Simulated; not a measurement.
Reactions of BFH₄SSi (`B[SiH](F)S`).

Calculated with an electronic-structure code (gas phase, PBE0-D4/def2-TZVP geometries, no zero-point term in ΔE). CCSD(T)/CBS adds triple-zeta CCSD(T) − MP2 to the extrapolated MP2 energy (def2 sets, frozen cores). This one scheme is used for every species. DFT in def2-TZVPP. No spin–orbit coupling; open shells (•) take unrestricted orbitals. Elements past krypton have def2 core potentials. For I, Se outer-core shells are correlated without core-valence functions, which leaves a few kJ/mol of doubt a bond. Scalar relativity is left out up to krypton. Each species was taken in one conformer, which may not be the lowest. Close contacts that the SMILES don't draw, and that count in the energies: S···B 2.08 Å in `B[SiH](F)S`.

```csv
reaction,r2SCAN-D4 (kcal/mol),CCSD(T)/CBS(def2) (kcal/mol)
`B[SiH](F)S` → `[BH2]`• + `F[SiH]S`•,89.6,92.5
`B[SiH](F)S` + `OCBCl` → `B[SiH](F)BCl` + `OCS`,39.6,34.9
`B[SiH](F)S` → `BS` + `F[SiH]`,44.1,36.1
`B[SiH](F)S` + `BC=C` → `B[SiH2]F` + `BC(=C)S`,29.5,25.9
`B[SiH](F)S` + `CN(C)[SiH3]` → `C[SiH](F)S` + `BN(C)[SiH3]`,-55.3,-59.4
`B[SiH](F)S` + `C[SiH3]` → `B[SiH](S)[SiH2]C` + H–F,35.8,31.6
`B[SiH](F)S` + `[CH3][Zn][CH2]S` → `F[SiH](S)S` + `B[CH2][Zn][CH3]`,-43.3,-46.1
`B[SiH](F)S` + HI → `F[SiH](S)I` + BH₃,-18.4,-23.8
`B[SiH](F)S` + `C[SiH2][SiH2][SeH]` → `B[SiH](S)[SiH2]C` + `F[SiH2][SeH]`,4.6,1.0
`B[SiH](F)S` → `FB[SiH2]S`,4.3,1.5
```

Largest T1 diagnostic: 0.015, for `F[SiH]`.

Wall times of runs on species here (2 to 14 atoms): PBE0-D4/def2-TZVPP single point (26 runs), 0.15 to 5.5 s each; PBE0-D4/def2-TZVP vibrational analysis (22 runs), 1.2 s to 3.8 min each. They ran on 2 to 4 threads of various AMD EPYC, Arm Neoverse and Intel Xeon processors (where recorded). Some hosts were shared, so the times are rough. The program was a development build.
